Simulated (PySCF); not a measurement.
PySCF input file for CrOBr4, SMILES [O]=[Cr]([Br])([Br])([Br])[Br], multiplicity 1, PBE/def2-TZVP. The structure is a stationary point at r2SCAN-D4/def2-SVP. The spin state was assumed, not searched.

```python
import numpy as np
from pyscf import gto, scf, dft, lo
from pyscf.data import radii

mol = gto.M(
    atom='''
    Cr    0.00000000   -0.00000000    0.38475781
    O     0.00000000   -0.00000001    1.90701138
    Br    1.62808802    1.62808802   -0.17493056
    Br   -1.62808802   -1.62808801   -0.17493056
    Br   -1.62808801    1.62808801   -0.17493056
    Br    1.62808801   -1.62808802   -0.17493056
    ''',
    basis='def2-TZVP',
    charge=0,
    spin=0,
    symmetry=True,
    max_memory=1600,
    verbose=4,
)
mf = dft.RKS(mol, xc='pbe').density_fit(auxbasis='def2-universal-jkfit')
mf.grids.level = 3
mf.conv_tol = 1e-10
mf.max_cycle = 100
mf.kernel()
mf.analyze()

# [left out here: the lines that compute and print the populations, bond orders and multipoles]
```

Log of the run:

```
PySCF version 2.14.0

[INPUT] verbose = 4
[INPUT] num. atoms = 6
[INPUT] num. electrons = 172
[INPUT] charge = 0
[INPUT] spin (= nelec alpha-beta = 2S) = 0
[INPUT] symmetry True subgroup None
[INPUT] Mole.unit = angstrom
[INPUT] Symbol           X                Y                Z      unit          X                Y                Z       unit  Magmom
[INPUT]  1 Cr     0.000000000000   0.000000000000   0.384757810000 AA    0.000000000000   0.000000000000   0.727086885187 Bohr   0.0
[INPUT]  2 O      0.000000000000  -0.000000010000   1.907011380000 AA    0.000000000000  -0.000000018897   3.603729224629 Bohr   0.0
[INPUT]  3 Br     1.628088020000   1.628088020000  -0.174930560000 AA    3.076640464485   3.076640464485  -0.330570849217 Bohr   0.0
[INPUT]  4 Br    -1.628088020000  -1.628088010000  -0.174930560000 AA   -3.076640464485  -3.076640445588  -0.330570849217 Bohr   0.0
[INPUT]  5 Br    -1.628088010000   1.628088010000  -0.174930560000 AA   -3.076640445588   3.076640445588  -0.330570849217 Bohr   0.0
[INPUT]  6 Br     1.628088010000  -1.628088020000  -0.174930560000 AA    3.076640445588  -3.076640464485  -0.330570849217 Bohr   0.0

nuclear repulsion = 2085.92070744046
point group symmetry = C4v, use subgroup C2v
symmetry origin: [ 0.00000000e+00 -8.78942356e-10  8.78942335e-10]
symmetry axis x: [1.00000000e+00 1.67368088e-10 1.89577751e-18]
symmetry axis y: [-1.67368088e-10  1.00000000e+00 -4.56545947e-10]
symmetry axis z: [-1.97218873e-18  4.56545947e-10  1.00000000e+00]
num. orbitals of irrep A1 = 82
num. orbitals of irrep A2 = 56
num. orbitals of irrep B1 = 65
num. orbitals of irrep B2 = 65
number of shells = 90
number of NR pGTOs = 550
number of NR cGTOs = 268
basis = def2-TZVP
ecp = {}


******** <class 'pyscf.df.df_jk.DFSymAdaptedRKS'> ********
method = DFSymAdaptedRKS
initial guess = minao
damping factor = 0
level_shift factor = 0
DIIS = <class 'pyscf.scf.diis.CDIIS'>
diis_start_cycle = 1
diis_space = 8
diis_damp = 0
SCF conv_tol = 1e-10
SCF conv_tol_grad = None
SCF max_cycles = 100
direct_scf = False
XC library pyscf.dft.libxc version 7.1.2
    S. Lehtola, C. Steigemann, M. J. T. Oliveira, and M. A. L. Marques,  SoftwareX 7, 1–5 (2018)
XC functionals = pbe
    J. P. Perdew, K. Burke, and M. Ernzerhof,  Phys. Rev. Lett. 77, 3865 (1996)
    J. P. Perdew, K. Burke, and M. Ernzerhof,  Phys. Rev. Lett. 78, 1396 (1997)
    J. P. Perdew, K. Burke, and M. Ernzerhof,  Phys. Rev. Lett. 77, 3865 (1996)
    J. P. Perdew, K. Burke, and M. Ernzerhof,  Phys. Rev. Lett. 78, 1396 (1997)
radial grids:
    Treutler-Ahlrichs [JCP 102, 346 (1995); DOI:10.1063/1.469408] (M4) radial grids

becke partition: Becke, JCP 88, 2547 (1988); DOI:10.1063/1.454033
pruning grids: <function nwchem_prune>
grids dens level: 3
symmetrized grids: True
atomic radii adjust function: <function treutler_atomic_radii_adjust>
small_rho_cutoff = 0
Freeze 0 electrons in irreps []
    172 free electrons in irreps A1 A2 B1 B2
Set gradient conv threshold to 1e-05
Initial guess from minao.
tot grids = 116688
init E= -11411.0286826213
HOMO (A2) = -0.300257052287066  LUMO (B1) = -0.279531200490586  gap/eV = 0.56398
cycle= 1 E= -11411.4465366871  delta_E= -0.418  |g|= 4.71  |ddm|= 3.76
HOMO (B1) = 0.0863658139140036  LUMO (B2) = 0.086365813914032  gap/eV = 0.00000

WARN: B1 HOMO 0.0863658139140036 > system LUMO 0.086365813914032


WARN: B2 LUMO 0.086365813914032 < system HOMO 0.0863658139140036

cycle= 2 E= -11380.2344914695  delta_E= 31.2  |g|= 11.3  |ddm|=   22
HOMO (A2) = -0.322043682829606  LUMO (A1) = -0.0436698253439116  gap/eV = 7.57494
cycle= 3 E= -11410.6064386702  delta_E= -30.4  |g|= 4.03  |ddm|= 21.7
HOMO (A1) = -0.279977783395189  LUMO (A2) = -0.272875021994385  gap/eV = 0.19328
cycle= 4 E= -11399.5263174687  delta_E= 11.1  |g|=  8.9  |ddm|= 4.54
HOMO (B2) = -0.266539012386319  LUMO (A2) = -0.240451895337379  gap/eV = 0.70987
cycle= 5 E= -11403.5714588379  delta_E= -4.05  |g|= 8.11  |ddm|= 0.969
HOMO (A2) = -0.267698549522725  LUMO (A2) = -0.245629338324219  gap/eV = 0.60053
cycle= 6 E= -11401.955263184  delta_E= 1.62  |g|= 8.65  |ddm|= 0.329
HOMO (A2) = -0.254657053199987  LUMO (A2) = -0.231506646593838  gap/eV = 0.62995
cycle= 7 E= -11403.6750992022  delta_E= -1.72  |g|= 8.62  |ddm|= 0.576
HOMO (A2) = -0.256382101061964  LUMO (A2) = -0.235534373248285  gap/eV = 0.56730
cycle= 8 E= -11402.8245548595  delta_E= 0.851  |g|= 8.71  |ddm|= 0.243
HOMO (A2) = -0.256926575243736  LUMO (A2) = -0.235580603167956  gap/eV = 0.58085
cycle= 9 E= -11403.0403405952  delta_E= -0.216  |g|= 8.68  |ddm|= 0.102
HOMO (A2) = -0.244066981644738  LUMO (B1) = -0.240158096210558  gap/eV = 0.10637
cycle= 10 E= -11399.5016117368  delta_E= 3.54  |g|= 9.41  |ddm|= 3.27
HOMO (A2) = -0.263923558089245  LUMO (A2) = -0.24900604533603  gap/eV = 0.40593
cycle= 11 E= -11403.1139883163  delta_E= -3.61  |g|= 8.91  |ddm|= 3.11
HOMO (A1) = -0.0841020603116434  LUMO (A1) = 0.0261384162579219  gap/eV = 2.99980
[...]
pop of  2 Br 6s           0.00183
pop of  2 Br 2px          1.99998
pop of  2 Br 2py          1.99998
pop of  2 Br 2pz          1.99998
pop of  2 Br 3px          1.99971
pop of  2 Br 3py          1.99971
pop of  2 Br 3pz          1.99975
pop of  2 Br 4px          1.75851
pop of  2 Br 4py          1.75440
pop of  2 Br 4pz          1.91496
pop of  2 Br 5px          0.00060
pop of  2 Br 5py          0.00063
pop of  2 Br 5pz          0.00058
pop of  2 Br 6px          0.00036
pop of  2 Br 6py          0.00035
pop of  2 Br 6pz          0.00019
pop of  2 Br 3dxy         1.99988
pop of  2 Br 3dyz         1.99989
pop of  2 Br 3dz^2        1.99989
pop of  2 Br 3dxz         1.99989
pop of  2 Br 3dx2-y2      1.99988
pop of  2 Br 4dxy         0.00655
pop of  2 Br 4dyz         0.00150
pop of  2 Br 4dz^2        0.00240
pop of  2 Br 4dxz         0.00219
pop of  2 Br 4dx2-y2      0.00395
pop of  2 Br 5dxy         0.00096
pop of  2 Br 5dyz         0.00028
pop of  2 Br 5dz^2        0.00034
pop of  2 Br 5dxz         0.00033
pop of  2 Br 5dx2-y2      0.00037
pop of  2 Br 6dxy         0.00003
pop of  2 Br 6dyz         0.00001
pop of  2 Br 6dz^2        0.00001
pop of  2 Br 6dxz         0.00002
pop of  2 Br 6dx2-y2      0.00001
pop of  2 Br 4f-3         0.00031
pop of  2 Br 4f-2         0.00018
pop of  2 Br 4f-1         0.00015
pop of  2 Br 4f+0         0.00016
pop of  2 Br 4f+1         0.00016
pop of  2 Br 4f+2         0.00005
pop of  2 Br 4f+3         0.00031
pop of  3 Br 1s           1.99997
pop of  3 Br 2s           1.99923
pop of  3 Br 3s           1.99896
pop of  3 Br 4s           1.95332
pop of  3 Br 5s           0.00163
pop of  3 Br 6s           0.00183
pop of  3 Br 2px          1.99998
pop of  3 Br 2py          1.99998
pop of  3 Br 2pz          1.99998
pop of  3 Br 3px          1.99971
pop of  3 Br 3py          1.99971
pop of  3 Br 3pz          1.99975
pop of  3 Br 4px          1.75851
pop of  3 Br 4py          1.75440
pop of  3 Br 4pz          1.91496
pop of  3 Br 5px          0.00060
pop of  3 Br 5py          0.00063
pop of  3 Br 5pz          0.00058
pop of  3 Br 6px          0.00036
pop of  3 Br 6py          0.00035
pop of  3 Br 6pz          0.00019
pop of  3 Br 3dxy         1.99988
pop of  3 Br 3dyz         1.99989
pop of  3 Br 3dz^2        1.99989
pop of  3 Br 3dxz         1.99989
pop of  3 Br 3dx2-y2      1.99988
pop of  3 Br 4dxy         0.00655
pop of  3 Br 4dyz         0.00150
pop of  3 Br 4dz^2        0.00240
pop of  3 Br 4dxz         0.00219
pop of  3 Br 4dx2-y2      0.00395
pop of  3 Br 5dxy         0.00096
pop of  3 Br 5dyz         0.00028
pop of  3 Br 5dz^2        0.00034
pop of  3 Br 5dxz         0.00033
pop of  3 Br 5dx2-y2      0.00037
pop of  3 Br 6dxy         0.00003
pop of  3 Br 6dyz         0.00001
pop of  3 Br 6dz^2        0.00001
pop of  3 Br 6dxz         0.00002
pop of  3 Br 6dx2-y2      0.00001
pop of  3 Br 4f-3         0.00031
pop of  3 Br 4f-2         0.00018
pop of  3 Br 4f-1         0.00015
pop of  3 Br 4f+0         0.00016
pop of  3 Br 4f+1         0.00016
pop of  3 Br 4f+2         0.00005
pop of  3 Br 4f+3         0.00031
pop of  4 Br 1s           1.99997
pop of  4 Br 2s           1.99923
pop of  4 Br 3s           1.99896
pop of  4 Br 4s           1.95332
pop of  4 Br 5s           0.00163
pop of  4 Br 6s           0.00183
pop of  4 Br 2px          1.99998
pop of  4 Br 2py          1.99998
pop of  4 Br 2pz          1.99998
pop of  4 Br 3px          1.99971
pop of  4 Br 3py          1.99971
pop of  4 Br 3pz          1.99975
pop of  4 Br 4px          1.75851
pop of  4 Br 4py          1.75440
pop of  4 Br 4pz          1.91496
pop of  4 Br 5px          0.00060
pop of  4 Br 5py          0.00063
pop of  4 Br 5pz          0.00058
pop of  4 Br 6px          0.00036
pop of  4 Br 6py          0.00035
pop of  4 Br 6pz          0.00019
pop of  4 Br 3dxy         1.99988
pop of  4 Br 3dyz         1.99989
pop of  4 Br 3dz^2        1.99989
pop of  4 Br 3dxz         1.99989
pop of  4 Br 3dx2-y2      1.99988
pop of  4 Br 4dxy         0.00655
pop of  4 Br 4dyz         0.00150
pop of  4 Br 4dz^2        0.00240
pop of  4 Br 4dxz         0.00219
pop of  4 Br 4dx2-y2      0.00395
pop of  4 Br 5dxy         0.00096
pop of  4 Br 5dyz         0.00028
pop of  4 Br 5dz^2        0.00034
pop of  4 Br 5dxz         0.00033
pop of  4 Br 5dx2-y2      0.00037
pop of  4 Br 6dxy         0.00003
pop of  4 Br 6dyz         0.00001
pop of  4 Br 6dz^2        0.00001
pop of  4 Br 6dxz         0.00002
pop of  4 Br 6dx2-y2      0.00001
pop of  4 Br 4f-3         0.00031
pop of  4 Br 4f-2         0.00018
pop of  4 Br 4f-1         0.00015
pop of  4 Br 4f+0         0.00016
pop of  4 Br 4f+1         0.00016
pop of  4 Br 4f+2         0.00005
pop of  4 Br 4f+3         0.00031
pop of  5 Br 1s           1.99997
pop of  5 Br 2s           1.99923
pop of  5 Br 3s           1.99896
pop of  5 Br 4s           1.95332
pop of  5 Br 5s           0.00163
pop of  5 Br 6s           0.00183
pop of  5 Br 2px          1.99998
pop of  5 Br 2py          1.99998
pop of  5 Br 2pz          1.99998
pop of  5 Br 3px          1.99971
pop of  5 Br 3py          1.99971
pop of  5 Br 3pz          1.99975
pop of  5 Br 4px          1.75851
pop of  5 Br 4py          1.75440
pop of  5 Br 4pz          1.91496
pop of  5 Br 5px          0.00060
pop of  5 Br 5py          0.00063
pop of  5 Br 5pz          0.00058
pop of  5 Br 6px          0.00036
pop of  5 Br 6py          0.00035
pop of  5 Br 6pz          0.00019
pop of  5 Br 3dxy         1.99988
pop of  5 Br 3dyz         1.99989
pop of  5 Br 3dz^2        1.99989
pop of  5 Br 3dxz         1.99989
pop of  5 Br 3dx2-y2      1.99988
pop of  5 Br 4dxy         0.00655
pop of  5 Br 4dyz         0.00150
pop of  5 Br 4dz^2        0.00240
pop of  5 Br 4dxz         0.00219
pop of  5 Br 4dx2-y2      0.00395
pop of  5 Br 5dxy         0.00096
pop of  5 Br 5dyz         0.00028
pop of  5 Br 5dz^2        0.00034
pop of  5 Br 5dxz         0.00033
pop of  5 Br 5dx2-y2      0.00037
pop of  5 Br 6dxy         0.00003
pop of  5 Br 6dyz         0.00001
pop of  5 Br 6dz^2        0.00001
pop of  5 Br 6dxz         0.00002
pop of  5 Br 6dx2-y2      0.00001
pop of  5 Br 4f-3         0.00031
pop of  5 Br 4f-2         0.00018
pop of  5 Br 4f-1         0.00015
pop of  5 Br 4f+0         0.00016
pop of  5 Br 4f+1         0.00016
pop of  5 Br 4f+2         0.00005
pop of  5 Br 4f+3         0.00031
 [note: PySCF takes these on meta-Lowdin orbitals]
 ** Mulliken atomic charges  **
charge of    0Cr =      1.86979
charge of    1O =     -0.25241
charge of    2Br =     -0.40434
charge of    3Br =     -0.40434
charge of    4Br =     -0.40434
charge of    5Br =     -0.40434
Dipole moment(X, Y, Z, Debye): -0.00000,  0.00000,  1.86509
Mulliken charges [ 1.4386 -0.3672 -0.2678 -0.2678 -0.2678 -0.2678] spin [0. 0. 0. 0. 0. 0.]
lowdin charges [-0.2042 -0.0445  0.0622  0.0622  0.0622  0.0622] spin [0. 0. 0. 0. 0. 0.]
meta_lowdin charges [ 1.8698 -0.2524 -0.4043 -0.4043 -0.4043 -0.4043] spin [0. 0. 0. 0. 0. 0.]
IAO charges [ 1.9664 -0.2845 -0.4205 -0.4205 -0.4205 -0.4205] spin [0. 0. 0. 0. 0. 0.]
bond order Cr1-O2: Mayer 2.224, Wiberg (Lowdin) 2.873
bond order Cr1-Br3: Mayer 1.005, Wiberg (Lowdin) 1.516
bond order O2-Br3: Mayer 0.076, Wiberg (Lowdin) 0.111
bond order Cr1-Br4: Mayer 1.005, Wiberg (Lowdin) 1.516
bond order O2-Br4: Mayer 0.076, Wiberg (Lowdin) 0.111
bond order Cr1-Br5: Mayer 1.005, Wiberg (Lowdin) 1.516
bond order O2-Br5: Mayer 0.076, Wiberg (Lowdin) 0.111
bond order Br3-Br5: Mayer 0.015, Wiberg (Lowdin) 0.161
bond order Br4-Br5: Mayer 0.012, Wiberg (Lowdin) 0.158
bond order Cr1-Br6: Mayer 1.005, Wiberg (Lowdin) 1.516
bond order O2-Br6: Mayer 0.076, Wiberg (Lowdin) 0.111
bond order Br3-Br6: Mayer 0.012, Wiberg (Lowdin) 0.158
bond order Br4-Br6: Mayer 0.015, Wiberg (Lowdin) 0.161
dipole / D [-0.      0.      1.8651] traceless quadrupole (Buckingham) / D A [[-1.779  -0.      0.    ]
 [-0.     -6.8021  0.    ]
 [ 0.      0.      8.5811]]
ESP charges [ 0.8889 -0.0533 -0.2089 -0.2089 -0.2089 -0.2089]
```

The run did not converge; its last values are not results.
